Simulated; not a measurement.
Results of a calculation; reference values are marked as such.
All-electron atom: Cf I in [Rn] 5f9 7s2 7p1 (not the ground configuration). Code: a radial shooting solver on a logarithmic mesh with Libxc functionals. Model: scalar-relativistic Kohn-Sham, PBEsol, spin-polarised, spherical densities, finite nucleus; open shells are filled with parallel spins first (spin-orbit coupling, left out, can overturn this in heavy ions); Fermi nuclear charge, rms radius 5.84 fm (estimated from 0.836 A^(1/3) + 0.57 fm).

Unscreened Slater integrals over Kohn-Sham orbitals (eV). They are taken over the spin-up orbitals.

| integral | value |
|---|---|
| F0(7p,7p) | 4.7549 |
| F2(7p,7p) | 2.5818 |
| F0(7p,7s) | 5.4769 |
| G1(7p,7s) | 2.8825 |
| F0(7p,5f) | 6.1722 |
| F2(7p,5f) | 0.80845 |
| G2(7p,5f) | 0.19071 |
| G4(7p,5f) | 0.16919 |
| F0(7p,6p) | 6.0570 |
| F2(7p,6p) | 1.1991 |
| G0(7p,6p) | 0.18880 |
| G2(7p,6p) | 0.25695 |
| F0(7s,7s) | 6.9167 |
| F0(7s,5f) | 8.8070 |
| G3(7s,5f) | 0.45025 |
| F0(7s,6p) | 8.5298 |
| G1(7s,6p) | 0.82396 |
| F0(5f,5f) | 22.012 |
| F2(5f,5f) | 10.895 |
| F4(5f,5f) | 7.1037 |
| F6(5f,5f) | 5.2123 |
| F0(5f,6p) | 17.299 |
| F2(5f,6p) | 7.5719 |
| G2(5f,6p) | 4.8896 |
| G4(5f,6p) | 3.6187 |
| F0(6p,6p) | 15.251 |
| F2(6p,6p) | 8.3257 |

Derived for the open shells (J is the average intra-shell exchange parameter used in DFT+U). 5f: F4/F2 = 0.652, F6/F2 = 0.478, J = (286 F2 + 195 F4 + 250 F6)/6435 = 0.9020 eV. 7p: J = F2/5 = 0.5164 eV.

Cost: the calculation behind this took 0.38 s on one thread (processor not recorded).
